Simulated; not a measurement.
Program: an electronic-structure code.

input.yaml

```yaml
crystal:
  periodic: [false, false, false]
  atoms:
    - { symbol: Ga, position_ang: [0.000579, 0.201443, -0.004111] }
    - { symbol: H, position_ang: [-0.00607, 0.740699, 1.477106] }
    - { symbol: H, position_ang: [1.36161, 0.106068, -0.784166] }
    - { symbol: H, position_ang: [-1.361845, 0.029137, -0.768356] }
    - { symbol: Br, position_ang: [0.083245, -2.525973, 0.968776] }
    - { symbol: H, position_ang: [0.07868, -2.095074, 2.32675] }
basis:
  gaussian: { orbitals: def2-SVP }
hamiltonian:
  xc: pbe0
  dispersion: d4
neb:
  order_check: false
  images: 7
  f_tol: 0.03
  max_iterations: 8
  optimiser: lbfgs
  climbing: immediate
  final_atoms:
    - { symbol: H, position_ang: [0.03248366, -0.4613739, 2.17242005] }
    - { symbol: Br, position_ang: [0.08778593, -2.87169992, 0.13801148] }
    - { symbol: H, position_ang: [-1.40406566, 0.00762844, -0.43407596] }
    - { symbol: H, position_ang: [1.40926408, 0.08643176, -0.45048544] }
    - { symbol: H, position_ang: [0.00898863, 0.29491923, 2.05604187] }
    - { symbol: Ga, position_ang: [0.02174236, -0.59960563, -0.26591299] }
  initial_path: idpp
```

Launched with:

```bash
$ dft run input.yaml --threads 2 --pin off --max-ram 3072MiB --backend cpu --events-out ev --progress --plain --runs-dir out
```

Q: What happens when this is run?

A: The input was rejected before any iteration.

```
Error: 4 input errors — fix all and re-run
  1. invalid value for `neb.final_atoms`: atom 0 is H but atom 0 of crystal.atoms is Ga — the final endpoint must list the same atoms in the same order
  2. invalid value for `neb.final_atoms`: atom 1 is Br but atom 1 of crystal.atoms is H — the final endpoint must list the same atoms in the same order
  3. invalid value for `neb.final_atoms`: atom 4 is H but atom 4 of crystal.atoms is Br — the final endpoint must list the same atoms in the same order
  4. invalid value for `neb.final_atoms`: atom 5 is Ga but atom 5 of crystal.atoms is H — the final endpoint must list the same atoms in the same order
```

Timing: the PBE0-D4/def2-SVP path search behind this (6 atoms in its input) lasted 0.02 s of wall time on 2 threads of Intel Xeon 6975P-C (Granite Rapids). The host was shared with other jobs. The program was a development build.
